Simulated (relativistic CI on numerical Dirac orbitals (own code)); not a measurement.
## Rn XLIV: sensitivity of the levels to the model

Base calculation: Dirac-Coulomb-Breit CI, orbitals from a KLI potential per configuration, model QED, unscaled Slater integrals.

Configuration list (outside the closed core [Ar] 3d10): 4s²4p⁶4d⁷, 4s²4p⁶4d⁶4f, 4s²4p⁵4d⁸, 4s4p⁶4d⁸, 4s²4p⁵4d⁷4f, 4s4p⁶4d⁷4f, 4s²4p⁶4d⁶5s, 4s²4p⁶4d⁵4f5s, 4s²4p⁶4d⁶5p, 4s²4p⁵4d⁷5s, 4s²4p⁶4d⁶5f, 4p⁶4d⁸4f, 4s²4p⁶4d⁵5s5p, 4s²4p⁶4d⁶6s, 4s4p⁶4d⁷5s, 4p⁶4d⁹, 4p⁵4d¹⁰, 4p⁵4d⁹4f, 4s²4p⁶4d⁵5s², 4s²4p⁶4d⁴4f5s², 4s²4p⁵4d⁵4f5s², 4s4p⁶4d⁵4f5s², 4p⁶4d⁸5s, 4p⁵4d⁹5s, 4p⁵4d⁸4f5s, 4p⁶4d⁷5s², 4p⁶4d⁶4f5s², 4p⁵4d⁸5s², 4p⁵4d⁷4f5s². Double excitations out of closed p, d and f shells are left out; levels of such configurations are missing from the list, as are those of other unlisted configurations, and high levels can miss mixing partners.

Variants: (1) P86 correlation estimate; (2) Breit term removed; (3) only the first configuration. Shifts of the energy above 4s²4p⁶4d⁷ ⁴F9/2, in cm⁻¹, for the lowest level and the first level of each name with at least 55 % of one term (blank where a level changes its place among those of its configuration and J or its character, or is not in the variant):

| Level | Base | Δ(1) | Δ(2) | Δ(3) |
| --- | --- | --- | --- | --- |
| 4s²4p⁶4d⁷ ⁴F9/2 | 0 | 0 | 0 | 0 |
| 4s²4p⁶4d⁷ ⁴F7/2 | 300323 | -1 | +5165 | -1523 |
| 4s²4p⁶4d⁷ ⁴P5/2 | 349473 | -2 | +4683 | -2617 |
| 4s²4p⁶4d⁷ ²H11/2 | 362927 | 0 | +7086 | +1164 |
| 4s²4p⁶4d⁷ ²F5/2 | 408931 | -2 | +4790 | -2035 |
| 4s²4p⁶4d⁷ ²D3/2 | 489160 | -5 | +3858 | -7527 |
| 4s²4p⁶4d⁷ ⁴F5/2 | 633300 | -3 | +10354 | -3928 |
| 4s²4p⁶4d⁷ ²H9/2 | 669300 | -2 | +12203 | -1072 |
| 4s²4p⁵4d⁸ ⁴G°11/2 | 2035299 | +1631 | +11649 |  |

At this charge energies of transitions that change n are usually good to better than 1 %, and those within a shell (Δn = 0) to a few per cent.

Ionisation energy from the two ground configurations alone: base 2227 eV; P86 correlation estimate 2229.21 eV; Breit term removed 2228.1 eV. The NIST ASD value (theoretical) is 2227 eV.

LS names give the leading component of a level, which can be under half, so a name can repeat, a term be missing and a line seem to break the LS rules.

Cost: 4 timed runs behind this took 0.05 to 8.9 s of wall time each, on one thread of Intel Xeon 6975P-C (Granite Rapids). The hosts were shared, so the times are rough.
